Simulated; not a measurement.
# Molecular dynamics of CH₈ClNSi

The input (input.yaml):

```yaml
crystal:
  periodic: [false, false, false]
  atoms:
    - { symbol: Si, position_ang: [-0.897335, 0.903618, 0.684688] }
    - { symbol: "N", position_ang: [-0.042714, -0.695073, 0.119522] }
    - { symbol: C, position_ang: [0.59576, -0.617933, -1.21521] }
    - { symbol: H, position_ang: [-2.190423, 0.694858, -0.09342] }
    - { symbol: H, position_ang: [-0.277198, 2.126871, 0.103732] }
    - { symbol: H, position_ang: [-1.272926, 0.830875, 2.124966] }
    - { symbol: H, position_ang: [0.762569, -0.636535, 0.882933] }
    - { symbol: Cl, position_ang: [1.666801, 0.686241, 1.793762] }
    - { symbol: H, position_ang: [-0.657957, -1.519265, 0.211947] }
    - { symbol: H, position_ang: [1.406713, 0.131491, -1.129655] }
    - { symbol: H, position_ang: [-0.130097, -0.30987, -1.993095] }
    - { symbol: H, position_ang: [1.036707, -1.595179, -1.490273] }
basis:
  gaussian: { orbitals: def2-SVP }
hamiltonian:
  xc: pbe
md:
  timestep: 0.5
  n_steps: 200
  ensemble: nve
  temperature: 300.0
  initial_velocities: maxwell_boltzmann
  seed: 7655
```

Run as:

```bash
$ dft run input.yaml --threads 2 --pin off --max-ram 3072MiB --backend cpu --events-out ev --progress --plain --runs-dir out
```

It starts at the highest image of a converged band, a first-order saddle point between two minima.

Output, in part (one step line in 7, the closing report, with atoms numbered from 0):

```
md step     0: t =     0.00 fs  T =   300.0 K  F+E_penalty+E_count = -23036.71200434 eV  E_kin = 0.387780 eV  conserved = -23036.32422434 eV  (27 SCF iters)
md step     7: t =     3.50 fs  T =   196.4 K  F+E_penalty+E_count = -23036.57677770 eV  E_kin = 0.253865 eV  conserved = -23036.32291291 eV  (29 SCF iters)
md step    14: t =     7.00 fs  T =   158.7 K  F+E_penalty+E_count = -23036.52809708 eV  E_kin = 0.205084 eV  conserved = -23036.32301289 eV  (30 SCF iters)
md step    21: t =    10.50 fs  T =   175.8 K  F+E_penalty+E_count = -23036.55088370 eV  E_kin = 0.227190 eV  conserved = -23036.32369384 eV  (29 SCF iters)
md step    28: t =    14.00 fs  T =   164.4 K  F+E_penalty+E_count = -23036.53578647 eV  E_kin = 0.212447 eV  conserved = -23036.32333989 eV  (29 SCF iters)
md step    35: t =    17.50 fs  T =   117.5 K  F+E_penalty+E_count = -23036.47476242 eV  E_kin = 0.151844 eV  conserved = -23036.32291856 eV  (30 SCF iters)
md step    42: t =    21.00 fs  T =   152.4 K  F+E_penalty+E_count = -23036.52052926 eV  E_kin = 0.196928 eV  conserved = -23036.32360101 eV  (29 SCF iters)
md step    49: t =    24.50 fs  T =   143.6 K  F+E_penalty+E_count = -23036.50881410 eV  E_kin = 0.185634 eV  conserved = -23036.32318002 eV  (29 SCF iters)
md step    56: t =    28.00 fs  T =   130.0 K  F+E_penalty+E_count = -23036.49134148 eV  E_kin = 0.168102 eV  conserved = -23036.32323927 eV  (30 SCF iters)
md step    63: t =    31.50 fs  T =   141.4 K  F+E_penalty+E_count = -23036.50604678 eV  E_kin = 0.182818 eV  conserved = -23036.32322915 eV  (28 SCF iters)
md step    70: t =    35.00 fs  T =   156.0 K  F+E_penalty+E_count = -23036.52461759 eV  E_kin = 0.201582 eV  conserved = -23036.32303549 eV  (29 SCF iters)
md step    77: t =    38.50 fs  T =   170.2 K  F+E_penalty+E_count = -23036.54372413 eV  E_kin = 0.220056 eV  conserved = -23036.32366850 eV  (28 SCF iters)
md step    84: t =    42.00 fs  T =   124.4 K  F+E_penalty+E_count = -23036.48372311 eV  E_kin = 0.160810 eV  conserved = -23036.32291336 eV  (31 SCF iters)
md step    91: t =    45.50 fs  T =   164.0 K  F+E_penalty+E_count = -23036.53500253 eV  E_kin = 0.212003 eV  conserved = -23036.32299919 eV  (31 SCF iters)
md step    98: t =    49.00 fs  T =   202.7 K  F+E_penalty+E_count = -23036.58575682 eV  E_kin = 0.261988 eV  conserved = -23036.32376895 eV  (29 SCF iters)
md step   105: t =    52.50 fs  T =   157.4 K  F+E_penalty+E_count = -23036.52651685 eV  E_kin = 0.203408 eV  conserved = -23036.32310861 eV  (29 SCF iters)
md step   112: t =    56.00 fs  T =   142.6 K  F+E_penalty+E_count = -23036.50704013 eV  E_kin = 0.184287 eV  conserved = -23036.32275334 eV  (29 SCF iters)
md step   119: t =    59.50 fs  T =   220.0 K  F+E_penalty+E_count = -23036.60839988 eV  E_kin = 0.284430 eV  conserved = -23036.32397027 eV  (29 SCF iters)
md step   126: t =    63.00 fs  T =   158.3 K  F+E_penalty+E_count = -23036.52775895 eV  E_kin = 0.204657 eV  conserved = -23036.32310145 eV  (28 SCF iters)
md step   133: t =    66.50 fs  T =   119.2 K  F+E_penalty+E_count = -23036.47711594 eV  E_kin = 0.154086 eV  conserved = -23036.32302958 eV  (27 SCF iters)
md step   140: t =    70.00 fs  T =   140.2 K  F+E_penalty+E_count = -23036.50459592 eV  E_kin = 0.181158 eV  conserved = -23036.32343767 eV  (30 SCF iters)
md step   147: t =    73.50 fs  T =   183.0 K  F+E_penalty+E_count = -23036.55984915 eV  E_kin = 0.236585 eV  conserved = -23036.32326385 eV  (30 SCF iters)
md step   154: t =    77.00 fs  T =   214.6 K  F+E_penalty+E_count = -23036.60072589 eV  E_kin = 0.277430 eV  conserved = -23036.32329547 eV  (29 SCF iters)
md step   161: t =    80.50 fs  T =   248.1 K  F+E_penalty+E_count = -23036.64418257 eV  E_kin = 0.320686 eV  conserved = -23036.32349654 eV  (29 SCF iters)
md step   168: t =    84.00 fs  T =   224.2 K  F+E_penalty+E_count = -23036.61270173 eV  E_kin = 0.289811 eV  conserved = -23036.32289092 eV  (29 SCF iters)
md step   175: t =    87.50 fs  T =   268.5 K  F+E_penalty+E_count = -23036.67079258 eV  E_kin = 0.347112 eV  conserved = -23036.32368032 eV  (29 SCF iters)
md step   182: t =    91.00 fs  T =   288.7 K  F+E_penalty+E_count = -23036.69661507 eV  E_kin = 0.373132 eV  conserved = -23036.32348296 eV  (29 SCF iters)
md step   189: t =    94.50 fs  T =   267.6 K  F+E_penalty+E_count = -23036.66874169 eV  E_kin = 0.345933 eV  conserved = -23036.32280902 eV  (29 SCF iters)
md step   196: t =    98.00 fs  T =   292.4 K  F+E_penalty+E_count = -23036.70189339 eV  E_kin = 0.377960 eV  conserved = -23036.32393305 eV  (30 SCF iters)
md step   200: t =   100.00 fs  T =   225.6 K  F+E_penalty+E_count = -23036.61414998 eV  E_kin = 0.291605 eV  conserved = -23036.32254475 eV  (28 SCF iters)
Total energy: -23036.61418613 eV, -846.5799565623 hartree
Atom 0 at    -1.180806     0.868887     0.542249 Å, force    -0.530404    -0.294831     0.706799 eV/Å
Atom 1 at    -0.213861    -0.592807     0.106511 Å, force     1.112638     1.730482    -0.547507 eV/Å
Atom 2 at     0.659679    -0.551817    -1.095205 Å, force    -0.824533    -1.453951    -0.184969 eV/Å
Atom 3 at    -2.601519     0.793949    -0.039430 Å, force     0.415460     0.013026     0.060346 eV/Å
Atom 4 at    -0.524627     2.128336     0.022324 Å, force    -0.005461    -0.311490     0.134482 eV/Å
Atom 5 at    -1.339077     0.802637     2.083621 Å, force     0.082405     0.205964    -0.789188 eV/Å
Atom 6 at     1.114897    -0.280144     1.203794 Å, force    -0.048578     0.543574     0.321598 eV/Å
Atom 7 at     1.936435     0.633414     1.854070 Å, force    -0.151291    -0.505664    -0.238697 eV/Å
Atom 8 at    -0.733697    -1.449014     0.143090 Å, force    -0.529866    -0.970032     0.144139 eV/Å
Atom 9 at     1.320497     0.290326    -1.097590 Å, force     0.581381     1.292908     0.338315 eV/Å
Atom 10 at     0.110317    -0.525385    -2.085816 Å, force     0.277548    -0.310258     0.526661 eV/Å
Atom 11 at     1.362596    -1.420825    -1.014305 Å, force    -0.379299     0.060273    -0.471978 eV/Å
Dipole moment:    -0.382952    -0.342535    -0.487702 e Å
```

All steps were run. The conserved energy stayed within 0.14 meV per atom of its start (net change 0.14 meV per atom), so the integration is sound. A run of 0.1 ps of so small a system gives no equilibrium averages. The orbitals stay closed-shell, which can raise the energy where a bond breaks towards radicals; this wasn't checked here.

The step under study would form Si1–Cl8, N2–H7 and break Si1–N2, H7–Cl8. These pairs go: Si1–Cl8 2.80 → 3.39 Å, N2–H7 1.11 → 1.75 Å, Si1–N2 1.90 → 1.81 Å, H7–Cl8 1.84 → 1.39 Å. In the last frame they stand as before the step (other bonds may differ from the relaxed reactants and products). It ends as CH7NSi + ClH. Pairs count as bonded within 1.25 times the sum of covalent radii (0.12 Å more for H–H).

Last frame:

```xyz
12
Properties=species:S:1:pos:R:3
Si -1.181 0.869 0.542
N -0.214 -0.593 0.106
C 0.660 -0.552 -1.095
H -2.602 0.794 -0.039
H -0.525 2.128 0.022
H -1.339 0.803 2.084
H 1.115 -0.280 1.204
Cl 1.936 0.633 1.854
H -0.734 -1.449 0.143
H 1.321 0.290 -1.098
H 0.110 -0.525 -2.086
H 1.363 -1.421 -1.014
```

Time of the run: 10 min on 2 threads of Arm Neoverse N1 (shared host), peak memory 0.15 GiB.
